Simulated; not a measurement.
Effect of the nuclear size on neutral rutherfordium, [Rn] 5f14 6d2 7s2. Method: Dirac Kohn-Sham, relativistic LDA (MacDonald-Vosko exchange, VWN5 correlation), spin-unpolarised, spherical densities, finite nucleus; open shells fill j = l - 1/2 first; Fermi nuclear charge, rms radius 5.95 fm; computed with a radial shooting solver on a logarithmic mesh with Libxc functionals. The rms radius is varied about that value; shifts are against it.

[
 {"rms radius (fm)": "5.084", "total energy shift (eV)": "-321", "density at nucleus (e/bohr^3)": "1.899e+07", "1s1/2 shift (meV)": "-118000", "2s1/2 shift (meV)": "-22800", "6s1/2 shift (meV)": "-86.3", "6p1/2 shift (meV)": "-3.88", "7s1/2 shift (meV)": "-5.94", "6d3/2 shift (meV)": "4.06", "7p1/2 (empty) shift (meV)": "1.27"},
 {"rms radius (fm)": "5.4115", "total energy shift (eV)": "-201", "density at nucleus (e/bohr^3)": "1.81e+07", "1s1/2 shift (meV)": "-74100", "2s1/2 shift (meV)": "-14300", "6s1/2 shift (meV)": "-54.2", "6p1/2 shift (meV)": "-2.44", "7s1/2 shift (meV)": "-3.73", "6d3/2 shift (meV)": "2.55", "7p1/2 (empty) shift (meV)": "0.795"},
 {"rms radius (fm)": "5.9532", "total energy shift (eV)": "0", "density at nucleus (e/bohr^3)": "1.683e+07", "1s1/2 shift (meV)": "0.000", "2s1/2 shift (meV)": "0.000", "6s1/2 shift (meV)": "0.000", "6p1/2 shift (meV)": "0.000", "7s1/2 shift (meV)": "0.000", "6d3/2 shift (meV)": "0.000", "7p1/2 (empty) shift (meV)": "0.000"},
 {"rms radius (fm)": "6.4235", "total energy shift (eV)": "179", "density at nucleus (e/bohr^3)": "1.588e+07", "1s1/2 shift (meV)": "65700", "2s1/2 shift (meV)": "12700", "6s1/2 shift (meV)": "47.9", "6p1/2 shift (meV)": "2.19", "7s1/2 shift (meV)": "3.30", "6d3/2 shift (meV)": "-2.26", "7p1/2 (empty) shift (meV)": "-0.703"},
 {"rms radius (fm)": "7.245", "total energy shift (eV)": "498", "density at nucleus (e/bohr^3)": "1.449e+07", "1s1/2 shift (meV)": "183000", "2s1/2 shift (meV)": "35300", "6s1/2 shift (meV)": "134", "6p1/2 shift (meV)": "6.16", "7s1/2 shift (meV)": "9.19", "6d3/2 shift (meV)": "-6.31", "7p1/2 (empty) shift (meV)": "-1.96"}
]

Slopes of the eigenvalues against <r^2> in GHz/fm^2, as finite differences over the two radii next to the reference (eigenvalue slopes, not the field-shift constants of lines): 1s1/2 2820000, 2s1/2 544000, 6s1/2 2060, 6p1/2 93.5, 7s1/2 142, 6d3/2 -97.2, 7p1/2 (empty) -30.2.

Timing: 5 timed runs behind this took 0.26 s of wall time each, on one thread (processor not recorded).
